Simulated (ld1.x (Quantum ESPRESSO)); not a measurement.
# Building the RRKJ potential for Dy (BP86, scalar-relativistic).

The input file (ld1.x (Quantum ESPRESSO) 7.5):

```
&input
   title='Dy', zed=66., rel=1, dft='BP', iswitch=3,
   config='[Xe] 4f10 5d0 6s2 6p0',
   nld=4, rlderiv=3.80, eminld=-2.0, emaxld=5.0, deld=0.02
 /
 &inputp
   pseudotype=2, tm=.false., lloc=-1, rcloc=1.10,
   nlcc=.true., new_core_ps=.true., rcore=1.20,
   file_pseudopw='Dy.UPF', file_wfcaegen='ae.wfc', file_wfcncgen='nc.wfc', file_beta='beta', file_chi='chi'
 /
4
6S  1  0   2.00   0.00  3.50  3.50  0.0
6P  2  1   0.00   0.00  3.50  3.50  0.0
5D  3  2   0.00   0.00  2.20  2.20  0.0
4F  4  3  10.00   0.00  1.40  1.40  0.0
 &test
   configts(1)='4f10 5d0 6s2 6p0'
 /
```

Command:

```bash
ld1.x < Dy.in > Dy.out
```

Output (shortened: banner, matrices, multipoles, cross overlaps and the repeated all-electron block are left out):

```
[... start of the log left out ...]
     s(4P/4P) =  1.000000  <r> =   0.5616  <r2> =    0.3588  r(max) =   0.5145
     s(3D/3D) =  1.000000  <r> =   0.2121  <r2> =    0.0528  r(max) =   0.1734
     s(5S/5S) =  1.000000  <r> =   1.3009  <r2> =    1.9076  r(max) =   1.1593
     s(5P/5P) =  1.000000  <r> =   1.5478  <r2> =    2.7346  r(max) =   1.3302
     s(4D/4D) =  1.000000  <r> =   0.6098  <r2> =    0.4317  r(max) =   0.5341
     s(4F/4F) =  1.000000  <r> =   0.8820  <r2> =    1.0947  r(max) =   0.5408
     s(5D/5D) =  1.000000  <r> =   3.4609  <r2> =   15.4219  r(max) =   2.1124
     s(6S/6S) =  1.000000  <r> =   4.0834  <r2> =   18.9875  r(max) =   3.4396
     s(6P/6P) =  1.000000  <r> =   5.8018  <r2> =   38.8857  r(max) =   4.7605

     ------------------------ End of All-electron run ------------------------

     --------------------- Generating NC pseudopotential ---------------------

      Generating local potential from pseudized AE potential:
      Matching radius rcloc =   1.1000

      Local pseudo, rcloc= 1.089 Estimated cut-off energy=    20.94 Ry

      Computing core charge for nlcc:

       r > 1.20 : true rho core
      Core charge pseudized with two Bessel functions
      Integrated core pseudo-charge :  13.64
     Message from routine compute phi:
     negative determinant

      ld=  -0.027568 f2ae  0.170238 faenor  0.390753
           0        1266        1265   100.51884857996802

 %%%%%%%%%%%%%%%%%%%%%%%%%%%%%%%%%%%%%%%%%%%%%%%%%%%%%%%%%%%%%%%%%%%%%%%%%%%%%%
     Error in routine compute_chi (1):
     n is too large
 %%%%%%%%%%%%%%%%%%%%%%%%%%%%%%%%%%%%%%%%%%%%%%%%%%%%%%%%%%%%%%%%%%%%%%%%%%%%%%

     stopping ...
```

The run stopped because the Bessel-function wave could not be built (negative determinant in compute_phi), and the routine for χ then failed on it.

The run took about 0.67 s on one core of a shared server CPU.
